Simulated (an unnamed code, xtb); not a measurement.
One start relaxed at several levels (xtb for GFN2-xTB, else the unnamed code in def2-TZVP; correlated levels with the program's default frozen cores; the unnamed code runs unrestricted): AsH4, start shape: seesaw.

```xyz
5

As     0.2507    -0.1527     0.0327
H      0.7070     0.8146     1.0509
H     -0.2056    -1.1200    -0.9854
H      0.1728     0.9336    -0.9644
H     -0.9248    -0.4755     0.8663
```
Charge 0, spin multiplicity 2.

Bonds are judged by distance (1.2 times the sum of covalent radii, 1.32 for bridging hydrogen, 1.5 where pieces are held stiffly; atoms across a flat four-ring of two O, N, S or halogen bridges, and doubly bridged s-block atoms, are not joined).

The multiplicity alone is fixed; the levels may sit in different spatial states.

```json
[
 {"level": "GFN2-xTB", "first stationary point": "minimum", "lowering from it (kcal/mol)": "0.0", "final structure": "same bonds, four-coordinate with largest angles of 178° and 93°", "point group": "C2v", "As–H bonds (Å)": "1.480 to 1.686", "lowest mode (cm⁻¹)": "513", "rough cost (core-s, shared machine)": "-"},
 {"level": "HF", "first stationary point": "minimum", "lowering from it (kcal/mol)": "0.0", "final structure": "same bonds, four-coordinate with largest angles of 170° and 99°", "point group": "C2v", "As–H bonds (Å)": "1.501 to 1.649", "lowest mode (cm⁻¹)": "717", "rough cost (core-s, shared machine)": "10"},
 {"level": "MP2", "first stationary point": "minimum", "lowering from it (kcal/mol)": "0.0", "final structure": "same bonds, four-coordinate with largest angles of 173° and 97°", "point group": "C2v", "As–H bonds (Å)": "1.499 to 1.635", "lowest mode (cm⁻¹)": "690", "rough cost (core-s, shared machine)": "30"},
 {"level": "CCSD(T)", "first stationary point": "minimum", "lowering from it (kcal/mol)": "0.0", "final structure": "same bonds, four-coordinate with largest angles of 173° and 97°", "point group": "C2v", "As–H bonds (Å)": "1.509 to 1.650", "lowest mode (cm⁻¹)": "667", "rough cost (core-s, shared machine)": "700"}
]
```

GFN2-xTB: This xTB method has no spin polarisation; the multiplicity only sets the occupations.
HF: At the end point <S²> = 0.79.
MP2: At the end point <S²> of the reference = 0.79.
CCSD(T): At the end point <S²> of the reference = 0.80.
